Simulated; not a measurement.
Geometry optimisation of the cluster YC4⁺.

```yaml
crystal:
  periodic: [false, false, false]
  atoms:
    - {symbol: Y, position_ang: [-0.112150, -0.257370, -1.960500]}
    - {symbol: C, position_ang: [-0.045180, 0.128750, 0.396790]}
    - {symbol: C, position_ang: [-0.663100, 1.282400, 2.597880]}
    - {symbol: C, position_ang: [-0.420760, 0.772350, 1.426190]}
    - {symbol: C, position_ang: [1.241190, -1.926130, -2.460360]}
basis:
  gaussian: {orbitals: def2-SVP}
total_charge: 1
hamiltonian: {xc: {name: B3LYP}, dispersion: d4}
scf: {lower_state_search: "off"}
output: {orbitals: {seedname: orbitals}}
relax: {f_tol: 0.02, max_steps: 100}
```

```sh
$ dft run in.yaml --threads 4 --pin off --events-out ev --progress --plain --max-ram 4787MiB
```

Shortened log:

```
Functional definition: B3LYP
mean field -5167.57151550 eV, -189.9047504890 hartree, gradient 2.3e-6 eV, S^2 0.000000; 0 other end points of the search recorded, 0 dependent functions left out
relax step   1: F+E_penalty+E_count = -5167.79661975 eV  Δ(F+E_penalty+E_count) = +0.000e0 eV  max|allowed force component| = 1.343e0 eV/Å  Δτ_max = 0.0000 Å  (121 SCF iters, accepted)
mean field -5167.67734162 eV, -189.9086395271 hartree, gradient 1.8e-6 eV, S^2 0.000000; 0 other end points of the search recorded, 0 dependent functions left out
relax step   2: F+E_penalty+E_count = -5167.90585989 eV  Δ(F+E_penalty+E_count) = -1.092e-1 eV  max|allowed force component| = 1.084e0 eV/Å  Δτ_max = 0.1948 Å  (56 SCF iters, accepted)
mean field -5167.79079270 eV, -189.9128087772 hartree, gradient 2.4e-6 eV, S^2 0.000000; 0 other end points of the search recorded, 0 dependent functions left out
relax step   3: F+E_penalty+E_count = -5168.02126612 eV  Δ(F+E_penalty+E_count) = -1.154e-1 eV  max|allowed force component| = 4.430e-1 eV/Å  Δτ_max = 0.1947 Å  (62 SCF iters, accepted)
mean field -5167.88069928 eV, -189.9161127833 hartree, gradient 4.3e-6 eV, S^2 0.000000; 0 other end points of the search recorded, 0 dependent functions left out
relax step   4: F+E_penalty+E_count = -5168.11350701 eV  Δ(F+E_penalty+E_count) = -9.224e-2 eV  max|allowed force component| = 5.962e-1 eV/Å  Δτ_max = 0.1965 Å  (39 SCF iters, accepted)
mean field -5167.97659859 eV, -189.9196370179 hartree, gradient 2.5e-6 eV, S^2 0.000000; 0 other end points of the search recorded, 0 dependent functions left out
relax step   5: F+E_penalty+E_count = -5168.21423004 eV  Δ(F+E_penalty+E_count) = -1.007e-1 eV  max|allowed force component| = 7.055e-1 eV/Å  Δτ_max = 0.1951 Å  (36 SCF iters, accepted)
mean field -5168.06010303 eV, -189.9227057493 hartree, gradient 7.2e-6 eV, S^2 0.000000; 0 other end points of the search recorded, 0 dependent functions left out
relax step   6: F+E_penalty+E_count = -5168.30365363 eV  Δ(F+E_penalty+E_count) = -8.942e-2 eV  max|allowed force component| = 3.475e-1 eV/Å  Δτ_max = 0.1910 Å  (30 SCF iters, accepted)
mean field -5168.14613694 eV, -189.9258674373 hartree, gradient 3.0e-6 eV, S^2 0.000000; 0 other end points of the search recorded, 0 dependent functions left out
relax step   7: F+E_penalty+E_count = -5168.39538028 eV  Δ(F+E_penalty+E_count) = -9.173e-2 eV  max|allowed force component| = 2.658e-1 eV/Å  Δτ_max = 0.1964 Å  (36 SCF iters, accepted)
mean field -5168.24326062 eV, -189.9294366665 hartree, gradient 1.6e-6 eV, S^2 0.000000; 0 other end points of the search recorded, 0 dependent functions left out
relax step   8: F+E_penalty+E_count = -5168.49835278 eV  Δ(F+E_penalty+E_count) = -1.030e-1 eV  max|allowed force component| = 4.523e-1 eV/Å  Δτ_max = 0.1951 Å  (83 SCF iters, accepted)
mean field -5168.46085458 eV, -189.9374330974 hartree, gradient 2.9e-6 eV, S^2 0.000000; 0 other end points of the search recorded, 0 dependent functions left out
relax step   9: F+E_penalty+E_count = -5168.72182834 eV  Δ(F+E_penalty+E_count) = -2.235e-1 eV  max|allowed force component| = 1.270e0 eV/Å  Δτ_max = 0.1926 Å  (54 SCF iters, accepted)
mean field -5169.00344081 eV, -189.9573727732 hartree, gradient 1.5e-6 eV, S^2 0.000000; 0 other end points of the search recorded, 0 dependent functions left out
relax step  10: F+E_penalty+E_count = -5169.27011368 eV  Δ(F+E_penalty+E_count) = -5.483e-1 eV  max|allowed force component| = 2.213e0 eV/Å  Δτ_max = 0.1947 Å  (59 SCF iters, accepted)
mean field -5169.88683465 eV, -189.9898368981 hartree, gradient 1.7e-6 eV, S^2 0.000000; 0 other end points of the search recorded, 0 dependent functions left out
relax step  11: F+E_penalty+E_count = -5170.14520181 eV  Δ(F+E_penalty+E_count) = -8.751e-1 eV  max|allowed force component| = 2.292e0 eV/Å  Δτ_max = 0.1950 Å  (37 SCF iters, accepted)
mean field -5170.57579255 eV, -190.0151556340 hartree, gradient 4.3e-6 eV, S^2 0.000000; 0 other end points of the search recorded, 0 dependent functions left out
relax step  12: F+E_penalty+E_count = -5170.83814481 eV  Δ(F+E_penalty+E_count) = -6.929e-1 eV  max|allowed force component| = 2.641e0 eV/Å  Δτ_max = 0.1952 Å  (35 SCF iters, accepted)
mean field -5171.18738342 eV, -190.0376311839 hartree, gradient 1.8e-6 eV, S^2 0.000000; 0 other end points of the search recorded, 0 dependent functions left out
relax step  13: F+E_penalty+E_count = -5171.45259089 eV  Δ(F+E_penalty+E_count) = -6.144e-1 eV  max|allowed force component| = 2.404e0 eV/Å  Δτ_max = 0.1794 Å  (31 SCF iters, accepted)
mean field -5171.61304885 eV, -190.0532741001 hartree, gradient 2.3e-6 eV, S^2 0.000000; 0 other end points of the search recorded, 0 dependent functions left out
relax step  14: F+E_penalty+E_count = -5171.87549108 eV  Δ(F+E_penalty+E_count) = -4.229e-1 eV  max|allowed force component| = 3.044e0 eV/Å  Δτ_max = 0.1944 Å  (30 SCF iters, accepted)
mean field -5172.33360106 eV, -190.0797539053 hartree, gradient 1.9e-6 eV, S^2 0.000000; 0 other end points of the search recorded, 0 dependent functions left out
relax step  15: F+E_penalty+E_count = -5172.59836563 eV  Δ(F+E_penalty+E_count) = -7.229e-1 eV  max|allowed force component| = 2.049e0 eV/Å  Δτ_max = 0.1966 Å  (30 SCF iters, accepted)
mean field -5172.72266015 eV, -190.0940515632 hartree, gradient 6.7e-6 eV, S^2 0.000000; 0 other end points of the search recorded, 0 dependent functions left out
relax step  16: F+E_penalty+E_count = -5172.99132296 eV  Δ(F+E_penalty+E_count) = -3.930e-1 eV  max|allowed force component| = 3.292e0 eV/Å  Δτ_max = 0.1951 Å  (29 SCF iters, accepted)
mean field -5172.81240061 eV, -190.0973494641 hartree, gradient 1.7e-6 eV, S^2 0.000000; 0 other end points of the search recorded, 0 dependent functions left out
relax step  17: F+E_penalty+E_count = -5173.08218635 eV  Δ(F+E_penalty+E_count) = -9.086e-2 eV  max|allowed force component| = 3.568e-1 eV/Å  Δτ_max = 0.1378 Å  (29 SCF iters, accepted)
mean field -5172.83626123 eV, -190.0982263257 hartree, gradient 2.0e-6 eV, S^2 0.000000; 0 other end points of the search recorded, 0 dependent functions left out
relax step  18: F+E_penalty+E_count = -5173.10561735 eV  Δ(F+E_penalty+E_count) = -2.343e-2 eV  max|allowed force component| = 1.277e-1 eV/Å  Δτ_max = 0.0752 Å  (23 SCF iters, accepted)
mean field -5172.83646421 eV, -190.0982337852 hartree, gradient 3.6e-6 eV, S^2 0.000000; 0 other end points of the search recorded, 0 dependent functions left out
relax step  19: F+E_penalty+E_count = -5173.10583134 eV  Δ(F+E_penalty+E_count) = -2.140e-4 eV  max|allowed force component| = 6.452e-3 eV/Å  Δτ_max = 0.0058 Å  (17 SCF iters, accepted)
Total energy: -5173.10609554 eV, -190.1081425538 hartree
Atom 0 at    -0.056517    -0.394667    -2.344742 Å, force     0.000218    -0.000895    -0.002271 eV/Å
Atom 1 at    -0.469291     0.454848    -0.444093 Å, force     0.002438    -0.002192     0.000162 eV/Å
Atom 2 at     0.051491     0.369635     2.188969 Å, force     0.001070    -0.001459    -0.004513 eV/Å
Atom 3 at     0.022146     0.149674     0.892261 Å, force    -0.001518     0.001369     0.006452 eV/Å
Atom 4 at     0.452171    -0.579490    -0.292396 Å, force    -0.002208     0.003176     0.000170 eV/Å
Dipole moment:    -0.058444    -0.410514    -2.437160 e Å
Checks for a lower state left out: stability, starts, cluster_reference, orbital_swaps, neighbouring_geometries, increment
```

It took 36 s on 4 threads of Intel Xeon Platinum 8259CL on a shared host.

In the def2 sets Y takes a core potential; there is no spin–orbit coupling. The relaxation made no stability test and no search for a lower SCF solution. No other spin state of charge 1 was run. The structure comes from a short search, and lower isomers may exist.
